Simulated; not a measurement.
Molecule: LuF$_{2}$, charge 1, multiplicity 1. SMILES: [F][Lu+][F]
Geometry: optimised at B3LYP-D3(BJ)/def2-TZVP.

Quantity: vertical triplet-singlet gap (E(triplet) - E(singlet); each state is the SCF solution reached for its spin), in kJ/mol. Correlated levels leave the core frozen; radicals and triplets are spin-unrestricted; no spin-orbit term is included. Frozen are the shells of the preceding noble gas and the d and f shells that filled before the atom's block. Elements after Kr use the def2 effective core potentials (scalar-relativistic). 

```
level                program  vertical triplet-singlet gap (kJ/mol)
-------------------  -------  -------------------------------------
SVWN5/def2-TZVP      unnamed                                  554.2
PBE/def2-TZVP        unnamed                                      ?
r2SCAN/def2-TZVP     unnamed                                  549.3
PBE0/def2-TZVP       unnamed                                      ?
BHLYP/def2-TZVP      unnamed                                  633.8
CAM-B3LYP/def2-TZVP  unnamed                                  617.0
wB97M-V/def2-TZVP    unnamed                                  641.6
wB97X-V/def2-TZVP    unnamed                                  649.3
B2PLYP/def2-TZVP     unnamed                                      ?
```

Q: Complete the blanks.

A: 
- PBE/def2-TZVP, vertical triplet-singlet gap (kJ/mol): 540.7
- PBE0/def2-TZVP, vertical triplet-singlet gap (kJ/mol): 599.6
- B2PLYP/def2-TZVP, vertical triplet-singlet gap (kJ/mol): 662.5
